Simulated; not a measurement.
Task: Bk2+, 95 electrons, occupied as [Rn] 5f9 (the NIST ground configuration). All-electron calculation, Dirac Kohn-Sham, Slater X-alpha with alpha = 0.554, spin-unpolarised, spherical densities, finite nucleus; open shells fill j = l - 1/2 first; Fermi nuclear charge, rms radius 5.82 fm (estimated from 0.836 A^(1/3) + 0.57 fm). Program: a radial shooting solver on a logarithmic mesh with Libxc functionals. Some entries of the table are withheld. Estimate them.

| orbital | occ. | eigenvalue (eV) | <r> (bohr) | r(max) (bohr) |
|---|---|---|---|---|
| 1s1/2 | 2 | -131415.1 | 0.01262 | 0.007373 |
| 2s1/2 | 2 | -25031.01 | 0.05211 | 0.04479 |
| 2p1/2 | 2 | -24211.27 | 0.04184 | 0.03142 |
| 2p3/2 | 4 | -19237.92 | 0.05277 | 0.04103 |
| 3s1/2 | 2 | -6422.343 | 0.1361 | 0.1268 |
| 3p1/2 | 2 | -6041.495 | 0.1273 | 0.1169 |
| 3p3/2 | 4 | -4881.174 | 0.1469 | 0.1359 |
| 3d3/2 | 4 | -4275.829 | 0.1263 | (1) |
| 3d5/2 | 6 | -4047.904 | 0.1320 | (2) |
| 4s1/2 | 2 | -1687.688 | 0.2945 | 0.2815 |
| 4p1/2 | 2 | -1512.315 | 0.2917 | 0.2768 |
| 4p3/2 | 4 | -1202.076 | 0.3299 | 0.3132 |
| 4d3/2 | 4 | -922.8762 | 0.3246 | 0.3001 |
| 4d5/2 | 6 | -867.0333 | 0.3357 | 0.3104 |
| 4f5/2 | 6 | (3) | 0.3205 | 0.2604 |
| 4f7/2 | 8 | (4) | 0.3258 | 0.2648 |
| 5s1/2 | 2 | (5) | 0.6034 | (6) |
| 5p1/2 | 2 | (7) | 0.6235 | 0.5899 |
| 5p3/2 | 4 | (8) | 0.7049 | 0.6637 |
| 5d3/2 | 4 | -136.5636 | 0.7783 | (9) |
| 5d5/2 | 6 | -124.9574 | 0.8068 | (10) |
| 6s1/2 | 2 | -64.6933 | 1.341 | 1.220 |
| 6p1/2 | 2 | -44.0293 | 1.502 | 1.327 |
| 6p3/2 | 4 | -32.1104 | 1.778 | 1.546 |
| 5f5/2 | 6 | -14.6001 | 1.253 | 0.9013 |
| 5f7/2 | 3 | -13.2131 | 1.307 | 0.9212 |

Result: 
(1) 3d3/2 r(max) (bohr): 0.1040
(2) 3d5/2 r(max) (bohr): 0.1090
(3) 4f5/2 eigenvalue (eV): -499.2454
(4) 4f7/2 eigenvalue (eV): -484.1099
(5) 5s1/2 eigenvalue (eV): -390.2815
(6) 5s1/2 r(max) (bohr): 0.5767
(7) 5p1/2 eigenvalue (eV): -319.2031
(8) 5p3/2 eigenvalue (eV): -240.7881
(9) 5d3/2 r(max) (bohr): 0.7082
(10) 5d5/2 r(max) (bohr): 0.7319

The calculation behind this took 0.19 s (wall time) on one thread (processor not recorded).
